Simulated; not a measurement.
# Ligand exchange: C2H5Cl + AuOH → C2H6O + AuCl

Species: C2H5Cl (chloroethane) `CCCl`, singlet; AuOH `[OH][Au]`, singlet; C2H6O (ethanol) `CCO`, singlet; AuCl (gold monochloride), singlet. The partners trade Cl for OH: C–Cl and Au–OH bonds give way to C–OH and Au–Cl.

Shapes, held fixed at every level: PBE0-D4/def2-TZVP. Flexible molecules stand in one conformer, not always the lowest. Programs: an electronic-structure code. The zero-point and thermal change to 298 K, harmonic and unscaled (PBE0-D4/def2-TZVP), is +5.3 kJ/mol.

**Question.** Estimate ΔH(298 K) of this reaction.

**Answer.** The highest level, CCSD(T)/def2-TZVPP, gives ΔH(298 K) = -94.6 kJ/mol; the levels span -102.7 to -82.3. The column of differences is taken from that level and isn't an error. No measured value is set beside it here. T1 is large for AuOH, AuCl, so single-reference values are less sure there. For atoms past krypton def2 sets carry core potentials with scalar relativity. Correlated rows may include outer-core shells of Au, which these sets cover unevenly. Core time is wall time times threads, on shared x86 and Arm servers, and rough.

```
              level                    kind  ΔH(298 K) (kJ/mol)  less CCSD(T)/def2-TZVPP core time (sum over the molecules)
  PBE-D4/def2-TZVPP                     GGA               -82.3                    +12.3                               10 s
B3LYP-D4/def2-TZVPP           global hybrid               -94.2                     +0.4                               14 s
 PBE0-D4/def2-TZVPP           global hybrid              -101.0                     -6.4                               11 s
 wB97X-V/def2-TZVPP  range-separated hybrid              -102.7                     -8.1                               28 s
  B2PLYP/def2-TZVPP           double hybrid               -92.4                     +2.2                               19 s
       MP2/def2-SVP     perturbation theory               -97.2                     -2.6                                  –
    CCSD/def2-TZVPP   coupled cluster or CI              -102.6                     -8.0                                  –
 CCSD(T)/def2-TZVPP   coupled cluster or CI               -94.6                      0.0                              100 s
```

Time and hardware: 32 timed runs behind this (inputs of 2 to 9 atoms) took 0.81 to 66 s of wall time each (median 2.3 s), on 2 threads of AMD EPYC 7R13 or Arm Neoverse V1 (where recorded). For example: CCSD(T)/def2-SVP single point (4 runs), 1 to 2 s each; PBE-D4/def2-TZVPP single point (4 runs), 0.86 to 2.1 s each; PBE0-D4/def2-TZVPP single point (4 runs), 0.81 to 2.2 s each; wB97X-V/def2-TZVPP single point (4 runs), 2.1 to 6 s each; CCSD(T)/def2-TZVPP single point (4 runs), 3 to 30 s each; PBE0-D4/def2-TZVP vibrational analysis (4 runs), 8.5 to 66 s each. This isn't a like-for-like benchmark. Some hosts were shared, so the times are rough. The program was a development build.
